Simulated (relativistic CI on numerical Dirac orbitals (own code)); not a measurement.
**Mt4+: computed level list**

Computed by Dirac-Coulomb-Breit CI, orbitals from a KLI potential per configuration, model QED, valence Slater integrals scaled by 0.85, P86 correlation energy added to each configuration (own radial code, finite nucleus).

Configurations in the expansion (outside the closed core [Xe] 4f14 5d10 5f14 6s2): 6p⁶6d⁵, 6p⁶6d⁴7s, 6p⁶6d⁴7p, 6p⁶6d⁴6f, 6p⁶6d³7s7p, 6p⁶6d⁴7d, 6p⁶6d⁴8s, 6p⁶6d⁴8p, 6p⁵6d⁶, 6p⁶6d³6f7s, 6p⁶6d⁴9s, 6p⁶6d⁴8d, 6p⁶6d⁴7f, 6p⁶6d⁴5g, 6p⁶6d⁴9p, 6p⁶6d⁴9d, 6p⁶6d³7p8s, 6p⁶6d³5g7p, 6p⁶6d³7s², 6p⁶6d²7s²7p, 6p⁶6d²6f7s², 6p⁶6d²7s²7d, 6p⁶6d²7s²8s, 6p⁶6d²7s²8p, 6p⁶6d³7s8s, 6p⁶6d²7s7p8s, 6p⁶6d²6f7s8s, 6p⁶6d²7s7d8s, 6p⁶6d²7s8s², 6p⁶6d²7s8s8p, 6p⁶6d³7p², 6p⁶6d²7s7p², 6p⁶6d²7p³, 6p⁶6d²6f7p², 6p⁶6d²7p²7d, 6p⁶6d²7p²8s, 6p⁶6d²7p²8p. Double excitations out of closed p, d and f shells are left out; levels of such configurations are missing from the list, as are those of other unlisted configurations, and high levels can miss mixing partners.

The lowest level is 6p⁶6d⁵ ⁶S5/2, with 42 % of that term; Hund's rules for 6p⁶6d⁵ give ⁶S with J = 5/2, in agreement.

| No. | Configuration | Term | J | E (cm⁻¹) | % | Next component (%) | Landé g |
| --- | --- | --- | --- | --- | --- | --- | --- |
| 1 | 6p⁶6d⁵ | ⁶S | 5/2 | 0.0 | 42 | 30 ⁴P | 1.637 |
| 2 | 6p⁶6d⁴7s | ⁴P | 1/2 | 11713.1 | 39 | 34 ⁶D | 2.633 |
| 3 | 6p⁶6d⁵ | ⁶S | 5/2 | 12798.9 | 29 | 27 ²F | 1.188 |
| 4 | 6p⁶6d⁵ | ⁴P | 3/2 | 19240.9 | 32 | 30 ⁴D | 1.423 |
| 5 | 6p⁶6d⁵ | ⁴G | 7/2 | 21497.8 | 39 | 21 ⁴D | 1.156 |
| 6 | 6p⁶6d⁵ | ⁴D | 5/2 | 24216.5 | 39 | 14 ⁴G | 1.197 |
| 7 | 6p⁶6d⁵ | ⁴G | 11/2 | 24475.6 | 52 | 32 ²H | 1.163 |
| 8 | 6p⁶6d⁴7s | ⁶D | 3/2 | 25013.2 | 65 | 13 ⁴P | 1.671 |
| 9 | 6p⁶6d⁵ | ⁴G | 9/2 | 25915.7 | 50 | 18 ⁴F | 1.160 |
| 10 | 6p⁶6d⁵ | ⁴P | 1/2 | 26092.6 | 28 | 26 6p⁶6d⁴7s ⁶D | 1.889 |
| 11 | 6p⁶6d⁵ | ²F | 7/2 | 29457.0 | 17 | 14 ⁴G | 1.150 |
| 12 | 6p⁶6d⁴7s | ⁶D | 5/2 | 30785.0 | 70 | 6 ⁴D | 1.534 |
| 13 | 6p⁶6d⁵ | ²D | 5/2 | 31514.9 | 29 | 19 ⁴G | 1.266 |
| 14 | 6p⁶6d⁵ | ²D | 3/2 | 32711.8 | 48 | 15 ⁴D | 0.858 |
| 15 | 6p⁶6d⁴7s | ⁴F | 9/2 | 34176.6 | 26 | 23 ⁶D | 1.284 |
| 16 | 6p⁶6d⁴7s | ⁶D | 7/2 | 34841.3 | 38 | 16 6p⁶6d⁵ ²F | 1.330 |
| 17 | 6p⁶6d⁵ | ⁴D | 1/2 | 35714.8 | 30 | 29 ⁴P | 1.049 |
| 18 | 6p⁶6d⁵ | ⁴D | 7/2 | 37772.0 | 34 | 21 ⁴G | 1.288 |
| 19 | 6p⁶6d⁵ | ⁴P | 3/2 | 39313.1 | 36 | 33 ⁴F | 1.084 |
| 20 | 6p⁶6d⁵ | ²I | 11/2 | 39951.0 | 56 | 34 ⁴G | 1.062 |
| 21 | 6p⁶6d⁵ | ²F | 5/2 | 40592.3 | 36 | 19 ⁴G | 0.962 |
| 22 | 6p⁶6d⁴7s | ²P | 1/2 | 40712.9 | 26 | 23 6p⁶6d⁵ ⁴D | 1.325 |
| 23 | 6p⁶6d⁵ | ²G | 9/2 | 42139.9 | 32 | 25 6p⁶6d⁴7s ⁶D | 1.239 |
| 24 | 6p⁶6d⁴7s | ⁴H | 7/2 | 42509.1 | 22 | 17 ²G | 0.976 |
| 25 | 6p⁶6d⁵ | ²I | 13/2 | 44894.2 | 99 | 1 6p⁶6d⁴7s ²I | 1.077 |
| 26 | 6p⁶6d⁵ | ⁴F | 5/2 | 44959.8 | 43 | 13 6p⁶6d⁴7s ⁴F | 1.093 |
| 27 | 6p⁶6d⁴7s | ⁴F | 3/2 | 44995.3 | 22 | 20 6p⁶6d⁵ ²D | 0.937 |
| 28 | 6p⁶6d⁵ | ²F | 7/2 | 46616.0 | 22 | 21 ²G | 0.987 |
| 29 | 6p⁶6d⁵ | ⁴F | 9/2 | 48192.7 | 42 | 37 ²H | 1.114 |
| 30 | 6p⁶6d⁴7s | ⁴G | 5/2 | 49963.5 | 42 | 18 ⁴F | 0.856 |

Energies count from the lowest computed level.

The mean weight of the leading LS term, summed over parents, in these 30 levels is 39 %, and that of the leading jj configuration (from the same eigenvectors) 62 %, so jj coupling describes them better and the LS labels are nominal.

At this charge configurations can still be misplaced by up to about 7 % of their energy. Levels and lines within the n = 5 or 6 shells can be off by up to 10 % or somewhat more, and those that change n by about 2 %, since core polarisation is missing.

LS names give the leading component of a level, which can be under half, so a name can repeat, a term be missing and a line seem to break the LS rules.

The run behind this took 16 s on one thread of Arm Neoverse V1. The host was shared with other jobs.
